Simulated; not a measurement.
Values are calculated unless marked as measured or tabulated.
Task: Species: neutral moscovium. Configuration: [Rn] 5f14 6d10 7s2 7p3 (a chosen configuration; the ground configuration is not known). Code: a radial shooting solver on a logarithmic mesh with Libxc functionals. Model: Dirac Kohn-Sham, Wu-Cohen GGA, spin-unpolarised, spherical densities, point nucleus; open shells fill j = l - 1/2 first. Some entries of the table are withheld. Estimate them.

orbital,occ.,eigenvalue (eV),<1/r> (bohr^-1)
1s1/2,2,-208181.6,209.4
2s1/2,2,-42911.24,56.58
2p1/2,2,-41553.05,56.00
2p3/2,4,-28793.09,29.68
3s1/2,2,-11559.80,19.40
3p1/2,2,-10969.34,19.15
3p3/2,4,-7865.321,12.14
3d3/2,4,-7067.659,12.04
3d5/2,6,-6562.284,11.09
4s1/2,2,-3348.443,8.133
4p1/2,2,-3071.878,7.964
4p3/2,4,-2179.391,5.594
4d3/2,4,-1789.061,5.427
4d5/2,6,-1651.062,5.088
4f5/2,6,-1139.866,4.879
4f7/2,8,-1098.910,4.753
5s1/2,2,-894.8894,3.735
5p1/2,2,-772.6790,3.599
5p3/2,4,-511.9873,2.685
5d3/2,4,-345.7099,2.486
5d5/2,6,-309.9808,2.346
6s1/2,2,-175.1635,1.677
6p1/2,2,-130.1693,(1)
5f5/2,6,-112.1239,1.996
5f7/2,8,-104.1993,1.944
6p3/2,4,-72.0638,(2)
6d3/2,4,-22.3460,0.9144
6d5/2,6,-17.4728,0.8459
7s1/2,2,(3),0.6311
7p1/2,2,-7.3973,0.5070
7p3/2,1,-2.4938,0.3330

Result: 
(1) 6p1/2 <1/r> (bohr^-1): 1.554
(2) 6p3/2 <1/r> (bohr^-1): 1.164
(3) 7s1/2 eigenvalue (eV): -17.0831

Time and hardware: the calculation behind this took 0.22 s of wall time on one thread of AMD EPYC 7R43. The host was shared with other jobs.
